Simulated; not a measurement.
Species: At III. Configuration: [Hg] 6p3.

Calculated with a radial shooting solver on a logarithmic mesh with Libxc functionals: Dirac Kohn-Sham, PBEsol, spin-unpolarised, spherical densities, point nucleus; open shells are shared between the two j in proportion to 2j + 1; speed of light set to 102.777 atomic units (0.75 times the physical value, a model run).

Energy parts (hartree):
| part | energy |
|---|---|
| total | -25036.7771 |
| kinetic | 38082.1195 |
| electron-nucleus | -71756.4259 |
| Hartree | 9091.6696 |
| exchange-correlation | -454.1404 |

Orbitals (lengths in bohr, moments of r in powers of bohr; <r^-3> diverges for s and p1/2):
orbital  occ.  eigenvalue (hartree)  <r^-3>      <r>  small-component weight
1s1/2       2             -4029.488       -  0.01269                2.15e-01
2s1/2       2             -782.6011       -  0.05275                5.22e-02
2p1/2       2             -748.6530       -  0.04123                5.23e-02
2p3/2       4             -518.3377   31060  0.05996                3.84e-02
3s1/2       2             -191.6710       -   0.1435                1.74e-02
3p1/2       2             -177.6354       -   0.1342                1.73e-02
3p3/2       4             -125.0501    7921   0.1692                1.32e-02
3d3/2       4             -106.2323    1368   0.1462                1.30e-02
3d5/2       6             -98.10687   911.5   0.1553                1.22e-02
4s1/2       2             -46.62130       -   0.3204                6.20e-03
4p1/2       2             -40.64828       -   0.3195                6.00e-03
4p3/2       4             -27.31271    2025   0.3919                4.45e-03
4d3/2       4             -19.19283   325.3   0.3941                4.07e-03
4d5/2       6             -17.38287   207.0   0.4143                3.77e-03
4f5/2       6              -7.21300   45.84   0.4219                3.12e-03
4f7/2       8              -6.81711   41.39   0.4328                3.00e-03
5s1/2       2              -9.53128       -   0.6983                1.82e-03
5p1/2       2              -7.37385       -   0.7362                1.64e-03
5p3/2       4              -4.62782   404.4   0.9138                1.13e-03
5d3/2       4              -2.12307   46.65    1.103                7.76e-04
5d5/2       6              -1.87254   28.45    1.172                6.93e-04
6s1/2       2              -1.65811       -    1.658                3.72e-04
6p1/2       1              -1.12705       -    1.918                2.75e-04
6p3/2       2              -0.77920   48.46    2.454                1.67e-04

The highest occupied level is 6p3/2 at -21.203 eV. The density falls to 0.001 e/bohr^3 at r = 3.97 bohr.

Cost: the run behind this took 0.21 s of wall time on one thread (processor not recorded).
